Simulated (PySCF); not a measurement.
[Sm(NCS)2]+ at several levels of theory

Computed with PySCF 2.14.0 (density fitting, no spin-orbit coupling) at the geometry relaxed with PBE0:

```xyz
7
[Sm(NCS)2]+ (singlet in the valence; each metal's 4f electrons, 5 of them, lie in its core potential, out of spins and levels)
Sm    0.0000    0.0000   -1.2536
N     1.7301    0.0000   -0.0255
C     2.6362    0.0000    0.7926
S     3.7997    0.0000    1.8244
N    -1.7301    0.0000   -0.0255
C    -2.6362    0.0000    0.7926
S    -3.7997    0.0000    1.8244
```

| level | basis | state | HOMO (eV) | gap (eV) | charge on Sm1 (e) | population of f-type functions on Sm1 (polarisation alone where 4f lies in the core) | dipole about the centre of mass (D) | largest force component (eV/Å) |
| --- | --- | --- | --- | --- | --- | --- | --- | --- |
| PBE0 | Sm lcecp-1-SVP with ECP51, N def2-SVP, C def2-SVP, S def2-SVP | singlet | -10.95 | 3.95 | 1.45 | 0.06 | 7.16 | 0.01 |
| BLYP | the same | singlet | -9.66 | 2.05 | 1.25 | 0.06 | 6.14 | 0.73 |
| PBE0 | Sm lcecp-1-TZVP with ECP51, N def2-TZVP, C def2-TZVP, S def2-TZVP | singlet | -10.92 | 3.94 | 1.73 | 0.06 | 7.16 | 0.43 |

In the lcecp rows the 4f levels are missing from HOMO and gap, and the state counts the valence alone.

Charges are Mulliken's, which hang on the basis. The relaxation used the grid (50, 194), these runs (75, 302) or, all-electron (x2c bases, spin-free X2C Hamiltonian), (99, 590).

What does revPBE with Sm lcecp-1-SVP with ECP51, N def2-SVP, C def2-SVP, S def2-SVP give here?

state singlet, HOMO (eV) -9.87, gap (eV) 2.30, charge on Sm1 (e) 1.31, population of f-type functions on Sm1 (polarisation alone where 4f lies in the core) 0.06, dipole about the centre of mass (D) 6.39, largest force component (eV/Å) 0.75. Time: 8.8 s on 2 threads of Arm Neoverse V1, on a shared host, from an already converged density.

In the first row's basis the gap widens with exact exchange: 2.1 to 2.3 eV for BLYP, revPBE (none); 4.0 eV for PBE0 (a fixed share).

An lcecp potential fixes the number of 4f electrons, so in runs with it no electron can move into or out of that shell.
